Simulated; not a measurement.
`C=C[O][GaH2]` + `OBNCO` → `OB[NH][GaH2]` + `C=COCO`  (formal exchange of groups at a Ga–O bond)

Isolated molecules relaxed with PBE0-D4/def2-TZVP; ΔE leaves out vibrations. CCSD(T)/CBS adds triple-zeta CCSD(T) − MP2 to the extrapolated MP2 energy (def2 sets, frozen cores). This one scheme is used for every species. Functionals use def2-TZVPP. B3LYP here is the variant with VWN-RPA as its local correlation; programs differ in this. For Ga outer-core shells are correlated without core-valence functions, which leaves a few kJ/mol of doubt a bond. Scalar relativity is left out up to krypton. One conformer a species, not always the lowest. Close contacts that the SMILES don't draw, and that count in the energies: Ga···O 2.21 Å in `OB[NH][GaH2]`.

`C=C[O][GaH2]`:

```xyz
9

C    -0.486    1.429    0.131
C    -0.498    0.510   -0.830
O    -0.394   -0.819   -0.669
Ga    0.731   -1.644    0.473
H    -0.384    1.168    1.179
H    -0.591    2.475   -0.123
H    -0.631    0.800   -1.872
H     0.422   -3.162    0.584
H     1.831   -0.757    1.127
```

`OBNCO`:

```xyz
11

O     1.432    2.073   -0.188
B     0.759    0.937   -0.539
N    -0.216    0.317    0.265
C    -0.907   -0.892   -0.071
O    -0.534   -1.987    0.729
H     1.190    2.436    0.667
H     1.024    0.452   -1.601
H    -0.446    0.671    1.183
H    -0.727   -1.088   -1.134
H    -1.983   -0.784    0.085
H     0.407   -2.136    0.603
```

`OB[NH][GaH2]`:

Cartesian coordinates in Å:
```
O 0.758 0.966 -0.063
B -0.460 0.745 -0.762
N -0.953 -0.477 -0.364
Ga 0.405 -1.004 0.880
H 1.258 1.769 -0.204
H -0.879 1.555 -1.536
H -1.802 -0.897 -0.692
H 1.537 -1.946 0.345
H 0.137 -0.713 2.396
```

`C=COCO`:

Cartesian coordinates in Å:
```
C -0.273 1.115 1.313
C 0.335 1.212 0.133
O 0.413 0.284 -0.838
C -0.187 -0.967 -0.567
O -0.016 -1.787 -1.658
H -0.241 1.964 1.982
H -0.807 0.236 1.646
H 0.854 2.115 -0.167
H 0.263 -1.375 0.350
H -1.265 -0.839 -0.422
H 0.923 -1.958 -1.771
```

| level | ΔE (kJ/mol) | difference from CCSD(T)/CBS |
| --- | --- | --- |
| PBE-D4 | 36.9 | 8.8 |
| r2SCAN-D4 | 28.5 | 0.4 |
| PBE0-D4 | 31.2 | 3.1 |
| B3LYP-D4 | 38.7 | 10.6 |
| ωB97X-V | 28.8 | 0.7 |
| ωB97M-V | 27.6 | -0.5 |
| PBE | 38.3 | 10.2 |
| HF/def2-TZVPP | 34.1 | 6.0 |
| MP2/def2-TZVPP | 26.9 | -1.2 |
| SCS-MP2/def2-TZVPP | 28.6 | 0.5 |
| CCSD/def2-TZVPP | 27.2 | -0.9 |
| HF/def2-QZVPP | 35.6 | 7.5 |
| MP2/def2-QZVPP | 28.6 | 0.5 |
| SCS-MP2/def2-QZVPP | 30.4 | 2.3 |
| MP2/CBS(def2) | 28.9 | 0.8 |
| CCSD/CBS(def2) | 29.2 | 1.1 |
| CCSD(T)/CBS | 28.1 | 0 |

Largest T1 diagnostic among the species: 0.015.

From PBE to PBE0 (25 % exact exchange), in def2-TZVPP and without D4, ΔE moves by −6.0 kJ/mol. In def2-TZVPP, CCSD(T) changes the Hartree–Fock value by −8.0 kJ/mol (the triples alone add −1.1 kJ/mol) and MP2 changes it by −7.2 kJ/mol.

CCSD(T)/CBS has its own doubt, a few kJ/mol and more with outer-core shells, so smaller differences from it don't rank the levels.

Wall times of runs on species here (9 to 11 atoms): PBE-D4/def2-TZVPP single point (4 runs), 2.8 to 3.5 s each on 2 to 4 threads; B3LYP-D4/def2-TZVPP single point (4 runs), 4.4 to 6.5 s each on 2 to 4 threads; wB97X-V/def2-TZVPP single point (4 runs), 7.5 to 10 s each on 2 to 4 threads; MP2/def2-QZVPP single point (3 runs), 23 to 30 s each on 2 to 4 threads; CCSD(T)/def2-QZVPP single point, 39 s on one NVIDIA H100 GPU, with 2 threads; PBE0-D4/def2-TZVP vibrational analysis (2 runs), 2.3 to 2.4 min each on 2 threads. They ran on various AMD EPYC and Arm Neoverse processors. The hosts and some GPUs were shared with other jobs. The program was a development build.
